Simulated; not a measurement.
All-electron atom: Np1.25+ in [Rn] 5f3.75 6d1 7s1 (fractional occupations, a model configuration). Calculated with a radial shooting solver on a logarithmic mesh with Libxc functionals: Dirac Kohn-Sham, LDA (Slater exchange, Perdew-Wang correlation), spin-unpolarised, spherical densities, finite nucleus; open shells are shared between the two j in proportion to 2j + 1; Fermi nuclear charge, rms radius 5.7436 fm.

Normalised radial functions P(r) = r R(r) (large component), r in bohr:

r            5f5/2    5f7/2    7s1/2
0.0005413   0.0000   0.0000   0.0172
0.0008679   0.0000   0.0000   0.0235
0.001391    0.0000   0.0000   0.0313
0.002249    0.0000   0.0000   0.0401
0.003605    0.0000   0.0000   0.0476
0.005779    0.0000   0.0000   0.0490
0.009266    0.0001   0.0001   0.0364
0.01485     0.0006   0.0005   0.0018
0.02401     0.0031   0.0026  -0.0501
0.03849     0.0139   0.0122  -0.0729
0.0617      0.0542   0.0495  -0.0025
0.09892     0.1678   0.1574   0.1012
0.1586      0.3645   0.3499   0.0041
0.2542      0.4430   0.4373  -0.1428
0.4109      0.0469   0.0655   0.1140
0.6587     -0.6413  -0.6106   0.1109
1.056      -0.9141  -0.9012  -0.3038
1.693      -0.6351  -0.6457  -0.0051
2.714      -0.2638  -0.2802   0.5762
4.387      -0.0606  -0.0692   0.4761
7.033      -0.0056  -0.0072   0.1071
11.27      -0.0001  -0.0002   0.0046

5f5/2: eigenvalue -13.919 eV, 1 radial node at r = 0.425 bohr, <r> = 1.36 bohr, 90 % of the charge inside 2.19 bohr. 5f7/2: eigenvalue -12.920 eV, 1 radial node at r = 0.431 bohr, <r> = 1.40 bohr, 90 % of the charge inside 2.26 bohr. 7s1/2: eigenvalue -11.422 eV, 6 radial nodes at r = 0.0151, 0.0623, 0.160, 0.350, 0.742, 1.70 bohr, <r> = 3.57 bohr, 90 % of the charge inside 5.11 bohr.

The run behind this took 0.17 s on one thread (processor not recorded).
